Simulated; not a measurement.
Question: The hassium ion Hs2+, [Rn] 5f14 6d5 7s1. All-electron calculation, non-relativistic Kohn-Sham, exchange-only LDA, spin-polarised, spherical densities, point nucleus. Program: a radial shooting solver on a logarithmic mesh with Libxc functionals. Every spin shell is full or empty, so the densities are truly spherical. Functionals are evaluated on that one density, not self-consistently. Rank these exchange functionals by their error against the exact value of the orbitals, and give that value: LDA, B88, PBE, revPBE, OPTX, WC, SOGGA, G96, APBE, SCAN, r2SCAN, Tao-Mo.

Answer: Exact: -560.793 hartree. From best to worst, with 100 (|E| - |E exact|)/|E exact| (equal figures are ties): SCAN -0.04, B88 +0.04, APBE +0.17, r2SCAN -0.25, revPBE -0.27, PBE -0.34, G96 +0.47, WC -0.56, Tao-Mo -0.83, SOGGA -1.60, OPTX +2.23, LDA -3.32.

Time and hardware: the calculation behind this took 0.59 s (wall time) on one thread (processor not recorded).
